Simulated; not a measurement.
This singlet lies 1.72 eV below the relaxed triplet at the level composite: frozen-core CCSD(T) with HF/cc-pVQZ and the correlation energy extrapolated as X^-3 from cc-pVTZ and cc-pVQZ, plus CCSDT(Q) minus CCSD(T) in cc-pVDZ.

A geometry relaxed with PBE0-D3(BJ)/def2-TZVP, charge 0, multiplicity 1:

```xyz
4

O     -0.6884    -0.3617    -0.0050
Si     0.5854     0.6983    -0.0050
H     -1.5507     0.0618    -0.0278
H      1.6538    -0.3984     0.0378
```

Task: Write the SMILES of this molecule.

Result: `O[SiH]`
